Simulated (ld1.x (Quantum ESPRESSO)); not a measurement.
erbium (Er): excitation energies, all-electron against PAW

```json
{
 "Element": "erbium (Er)",
 "Generator": "ld1.x (Quantum ESPRESSO) 7.5",
 "Type": "PAW",
 "Functional": "LDA (PZ)",
 "Relativity": "scalar-relativistic",
 "Frozen core": "[Kr] 4d10",
 "Valence charge": "22",
 "Reference configuration": "4f11 5s2 5p6 5d1 6s2 6p0",
 "Partial waves": "5s (bound): rcut 1.60, rcutus 1.75 bohr; 6s (bound): rcut 1.60, rcutus 1.75 bohr; 5p (bound): rcut 2.05, rcutus 2.40 bohr; 6p (bound, empty): rcut 2.05, rcutus 2.40 bohr; 5d (bound): rcut 1.70, rcutus 2.05 bohr; 5d channel at 3.95 Ry: rcut 1.70, rcutus 2.05 bohr; 4f (bound): rcut 0.75, rcutus 0.95 bohr; 4f channel at 0.15 Ry: rcut 0.75, rcutus 0.95 bohr",
 "Local potential": "all-electron potential smoothed inside 0.75 bohr (lloc = -1)",
 "Core correction": "Bessel-smoothed model core inside 0.75 bohr",
 "Augmentation charge": "PSQ, inside the norm-conserving radii"
}
```

Energies are relative to the spin-unpolarised reference configuration 4f11 5s2 5p6 5d1 6s2 6p0; without spin polarisation the order of configurations can differ from experiment. Not all tests gave a result: test run stopped at test 4 of 9 (negative rho). The frozen-core shift is the all-electron ΔE with the core orbitals held at their reference shape minus the fully relaxed ΔE.

Its overlap operator is not positive definite in a basis up to 400 Ry (lowest eigenvalue s -0.24, p -0.89), so the file is unfit for use: the generalised eigenproblem breaks down once the basis is large enough, and its test numbers describe a broken file.

```csv
valence configuration,charge,ΔE all-electron (eV),error AE − PS (meV),frozen-core shift (meV)
4f12 5s2 5p6 5d0 6s2 6p0,0,-4.818,-207,+119
4f12 5s2 5p6 5d0 6s1 6p0,+1,1.786,-213,+127
4f12 5s2 5p6 5d0 6s0 6p0,+2,13.953,-217,+140
```

The ghost test of this file was not conclusive.

Timing: the run behind this needed 6 s on one thread (processor not recorded).
